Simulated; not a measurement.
Harmonic frequencies (cm⁻¹) at PBE0-D4/def2-TZVP from the program: 238, 403, 426, 515, 544, 626, 728, 828, 847, 932, 961, 999, 1041, 1072, 1128, 1224, 1282, 1317, 1351, 1478, 1524, 1654, 1660, 3180, 3184, 3210, 3225.

(1) Which molecule is it?
A. `C1=[CH][GeH2][CH]=C1`
B. `c1cc[nH]c1`
C. `C1=CC2C=CC12`
D. `Fc1cccnc1`

## Answers

(1) D.

Wall-clock times of runs on species here: PBE0-D4/def2-TZVP vibrational analysis (4 runs), 1.7 to 3.5 min each. They ran on 2 to 4 threads of AMD EPYC 7B13 or Intel Xeon at 2.8 GHz (where recorded). Some shared hosts; development build.
